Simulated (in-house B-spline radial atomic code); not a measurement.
Successive ionisation energies of darmstadtium; each step leads to the configuration of the next row (after the last: [Xe] 4f14 5d10 5f5/2(6) 6s2). Dirac energy differences include first-order Breit, QED and recoil terms. NIST's values go from ground level to ground level; the uncertainty of those that are theory runs from under 0.1 % in few-electron ions to several per cent in heavy many-electron ones. Computed with a B-spline radial code for spherical atoms: Dirac-Hartree-Fock, jj configuration that fills j = l - 1/2 first, finite nuclei.

For ions that NIST doesn't list, the configuration is carried over from the isoelectronic series.

A number in brackets counts the electrons of a j subshell.

| ion | configuration | ionisation energy (eV) | tabulated value (eV) | computed minus tabulated (eV) | highest orbital | largest mean radius (bohr) |
| --- | --- | --- | --- | --- | --- | --- |
| Ds19+ | [Rn] 5f5/2(5) | 483.9 | 483 | 0.9 | 6p3/2 | 1.031 |
| Ds20+ | [Rn] 5f5/2(4) | - | - | - | 6p3/2 | 1.0166 |
| Ds21+ | [Xe] 4f14 5d10 5f5/2(6) 5f7/2(2) 6s2 6p1/2(1) | 497.5 | - | - | 6p1/2 | 0.90455 |
| Ds22+ | [Xe] 4f14 5d10 5f5/2(6) 5f7/2(2) 6s2 | 534.6 | - | - | 5f7/2 | 0.86707 |
| Ds23+ | [Xe] 4f14 5d10 5f5/2(6) 5f7/2(1) 6s2 | 567.7 | - | - | 5f7/2 | 0.85873 |

Run times: 6 timed runs behind this took 0.84 to 1.9 s of wall time each (median 1.2 s), on one thread (processor not recorded).
